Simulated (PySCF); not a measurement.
# Two-component Hartree-Fock for Pu⁶⁷⁺ (plutonium, charge +67)

Start: [Ar] 3d9; 3d3/2 filled at m_j = -3/2, -1/2, +1/2, +3/2; 3d5/2 filled at m_j = -3/2, -1/2, +1/2, +3/2, +5/2. Calculated with PySCF 2.14 in an even-tempered Gaussian basis (15 s from 23 bohr⁻², ratio 2.8; 13 p from 30 bohr⁻², ratio 2.8; 8 d from 30 bohr⁻², ratio 2.8; 3 f from 110 bohr⁻², ratio 3): generalised Hartree-Fock with the X2C-1e Hamiltonian and a Gaussian nucleus; one run each with spin-orbit coupling (SO) switched off, then screened by Boettger's factors.

```json
{"spinor shell": "1s1/2", "electrons": "2", "ε, spin-free (eV)": "-127157.2", "ε, screened SO (eV)": "-127069.8", "weight of nominal j (screened SO)": "1.000", "rms radius, screened SO (bohr)": "0.0148"}
{"spinor shell": "2s1/2", "electrons": "2", "ε, spin-free (eV)": "-27745.8", "ε, screened SO (eV)": "-27718.4", "weight of nominal j (screened SO)": "1.000", "rms radius, screened SO (bohr)": "0.0597"}
{"spinor shell": "2p1/2", "electrons": "2", "ε, spin-free (eV)": "-23732.9", "ε, screened SO (eV)": "-26913.7", "weight of nominal j (screened SO)": "1.000", "rms radius, screened SO (bohr)": "0.0499"}
{"spinor shell": "3s1/2", "electrons": "2", "ε, spin-free (eV)": "-10156.6", "ε, screened SO (eV)": "-10148.8", "weight of nominal j (screened SO)": "1.000", "rms radius, screened SO (bohr)": "0.150"}
{"spinor shell": "3p1/2", "electrons": "2", "ε, spin-free (eV)": "-9012.2", "ε, screened SO (eV)": "-9801.9", "weight of nominal j (screened SO)": "1.000", "rms radius, screened SO (bohr)": "0.142"}
{"spinor shell": "3p3/2", "electrons": "4", "ε, spin-free (eV)": "-9012.2", "ε, screened SO (eV)": "-8727.3", "weight of nominal j (screened SO)": "1.000", "rms radius, screened SO (bohr)": "0.160"}
{"spinor shell": "3d3/2", "electrons": "4", "ε, spin-free (eV)": "-8095.8", "ε, screened SO (eV)": "-8225.3", "weight of nominal j (screened SO)": "0.999", "rms radius, screened SO (bohr)": "0.137"}
{"spinor shell": "3d5/2", "electrons": "5", "ε, spin-free (eV)": "-8095.8", "ε, screened SO (eV)": "-8006.7", "weight of nominal j (screened SO)": "0.999", "rms radius, screened SO (bohr)": "0.141"}
```

(1) Where does 2p3/2 lie, and what is the 2p spin-orbit splitting (screened SO)?

```csv
quantity,spin-free,screened SO
E (hartree),-25292.03034,-25388.89957
M_J,5/2,5/2
⟨J²⟩,8.750,8.750
⟨L²⟩,6.000,6.187
⟨S²⟩,0.750,0.937
```

Each row is a mean over spinors that exchange with the open shell spreads.

Breit and QED terms are absent; they matter most for the inner s and p1/2 levels.

Densities and radii are taken from the X2C orbitals without a picture-change correction, which distorts them close to the nucleus.

Without spin-orbit coupling the j labels of p, d and f shells carry no meaning; the spin-free column gives the mean over the occupied spinors of each nl shell.

## Answers

(1) At -22619.9 eV, 4293.8 eV above 2p1/2.

Run times: of two timed runs behind this, the shorter took 6.5 s of wall time and the longer 6.6 s, on one thread of Arm Neoverse N1. The hosts were shared with other jobs. Work shared with other runs, such as the integrals, isn't counted.
